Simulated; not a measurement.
All-electron atom: Ar3+ in [Ne] 3s1.75 3p3 3d0.25 (fractional occupations, a model configuration). Calculated with a radial shooting solver on a logarithmic mesh with Libxc functionals: Dirac Kohn-Sham, LDA (Slater exchange, Perdew-Zunger correlation), spin-unpolarised, spherical densities, finite nucleus; open shells are shared between the two j in proportion to 2j + 1; Fermi nuclear charge, rms radius 3.4274 fm.

Normalised radial functions P(r) = r R(r) (large component), r in bohr:

```
   r/bohr * 2p1/2, o 2p3/2, + 3s1/2 (the largest magnitude, 1.58, reaches the edge; | marks zero, & curves that meet)
   0.0119                             &  +
  0.01353                             |& +
   0.0155                             |& +
  0.01761                             |& +
  0.02002                             |&  +
  0.02293                             |&  +
  0.02607                             | & +
  0.02986                             | & +
  0.03394                             |  & +
  0.03889                             |  & +
   0.0442                             |   &+
  0.05023                             |    &
  0.05755                             |   + &
  0.06541                             |   +   &
  0.07494                             |  +     &
  0.08517                             |  +       &
  0.09758                             | +          &
   0.1109                             +              &
    0.126                            +|                o*
   0.1444                          +  |                   &
   0.1641                         +   |                     &
    0.188                       +     |                       &
   0.2137                      +      |                        o*
   0.2448                     +       |                          &
   0.2783                    +        |                          &
   0.3163                     +       |                          &
   0.3624                      +      |                        &
   0.4118                        +    |                      *o
   0.4718                           + |                    &
   0.5363                             |+                &
   0.6144                             |    +        &
   0.6983                             |        + &
   0.7936                             |       &   +
   0.9093                             |    &         +
    1.033                             |  &             +
    1.184                             | &              +
    1.346                             |&              +
    1.542                             &             +
    1.752                             &          +
    1.991                             &       +
    2.282                             &     +
    2.593                             &  +
    2.971                             & +
    3.377                             &+
    3.869                             &
    4.397                             &
    4.997                             &
    5.725                             &
    6.507                             &
    7.455                             &
    8.473                             &
    9.707                             &
    11.03                             &
```

2p1/2: eigenvalue -280.44 eV, 0 radial nodes, <r> = 0.374 bohr, 90 % of the charge inside 0.621 bohr. 2p3/2: eigenvalue -278.20 eV, 0 radial nodes, <r> = 0.377 bohr, 90 % of the charge inside 0.624 bohr. 3s1/2: eigenvalue -65.915 eV, 2 radial nodes at r = 0.114, 0.513 bohr, <r> = 1.29 bohr, 90 % of the charge inside 1.92 bohr.

The calculation behind this took 0.08 s of wall time on one thread of Arm Neoverse V1. The host was shared with other jobs.
